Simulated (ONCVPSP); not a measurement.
# Cutoff test, actinium, ONCV

- Element: Ac (Z = 89)
- Generator: ONCVPSP 4.0.1
- Type: optimised norm-conserving Vanderbilt (ONCV)
- Functional: PBEsol
- Relativity: scalar-relativistic
- Frozen core: [Xe] 4f14 5d10
- Valence charge: 11
- Reference configuration: 6s2 6p6 6d2 7s1
- Partial waves: 6s+7s: rc 2.40 bohr, ncon 3, nbas 6, qcut 4.1 1/bohr, 2 projectors; 6p: rc 2.65 bohr, ncon 4, nbas 8, qcut 4.8 1/bohr, 1 projector; 6d: rc 3.15 bohr, ncon 4, nbas 8, qcut 3 1/bohr, 1 projector; f scattering state at 0.2 Ha: rc 2.60 bohr, ncon 4, nbas 9, qcut 3.8 1/bohr, 2 projectors, debl 3.9 Ha
- Local potential: polynomial inside 2.30 bohr (lpopt 5, dvloc0 0 Ha)
- Core correction: none

**Question.** For each optimised wave give the share of its norm inside rc, the residual kinetic energy above qcut (Ha) and the cutoffs (Ha) for errors of 10, 1, 0.1 and 0.01 mHa per electron.

**Answer.**

```
         wave  norm inside rc  residual KE  10 mHa  1 mHa  0.1 mHa     0.01 mHa
           6s           0.930      7.6e-05     4.6    6.6      8.6         23.4
           7s           0.061      7.1e-05     2.7    6.4      8.3         18.3
           6p           0.849      4.8e-06     3.0    7.5      9.4         11.5
           6d           0.439      1.1e-04     2.5    3.6      4.6         10.2
f projector 1           0.094      2.2e-02     9.5   46.6     54.1         69.6
f projector 2           0.143      1.2e+00    65.1   79.5    113.0  not reached
```

The occupied waves need 7.5 Ha and 9.4 Ha for 1 and 0.1 mHa. The cutoffs count occupied waves only; projector 2 of the f channel, the hardest unoccupied one, needs 80 Ha at the loose tolerance. Note: ghosts flagged at negative energy: f at -271.0 eV; GHOST(+) flagged for f at 3.3 eV, s at 82.7 eV, f at 352.9 eV. A true bound ghost makes a file unfit for plane-wave use.

The ONCVPSP run behind this needed 4 s (wall time) on one thread (processor not recorded).
